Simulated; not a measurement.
Ionisation of the bohrium ion Bh2+, [Rn] 5f14 6d4 7s1, to [Rn] 5f14 6d4 as the strength of local exchange is varied. Calculated with a radial shooting solver on a logarithmic mesh with Libxc functionals: Dirac Kohn-Sham, Slater X-alpha exchange (alpha = 2/3 is LDA exchange), no correlation, spin-unpolarised, spherical densities, finite nucleus; open shells are shared between the two j in proportion to 2j + 1; Fermi nuclear charge, rms radius 5.97 fm (estimated from 0.836 A^(1/3) + 0.57 fm).

alpha	E(Bh2+) (hartree)	exchange (hartree)	IE (eV)	-e of the level emptied (eV)	<r> of it (bohr)
0.614	-41711.9594	-559.4576	25.527	21.400 (7s1/2)	2.618
0.667	-41760.2804	-608.4812	26.062	21.920 (7s1/2)	2.596
0.671	-41763.9296	-612.1859	26.102	21.959 (7s1/2)	2.594
0.717	-41805.9196	-654.8364	26.571	22.416 (7s1/2)	2.575
0.735	-41822.3623	-671.5496	26.756	22.596 (7s1/2)	2.568
0.789	-41871.7308	-721.7694	27.313	23.140 (7s1/2)	2.546
0.889	-41963.3132	-815.0870	28.360	24.165 (7s1/2)	2.506
0.937	-42007.3463	-860.0261	28.869	24.665 (7s1/2)	2.487

NIST Atomic Spectra Database: 26.7 +/- 0.5 eV (semi-empirical). The Delta-SCF value meets it near alpha = 0.73. Spin polarisation and multiplet splitting are left out, so open shells lie too high by an amount that depends on their filling. Sharing an open shell by 2j + 1 raises it above the true ground level by a part of the spin-orbit splitting, which enters the differences from NIST.

Beside tabulated values, note that spin-unpolarised runs miss the spin-polarisation part of the exchange energy of open shells.

Run times: 16 timed runs behind this took 0.15 to 0.16 s of wall time each (median 0.15 s), on one thread (processor not recorded).
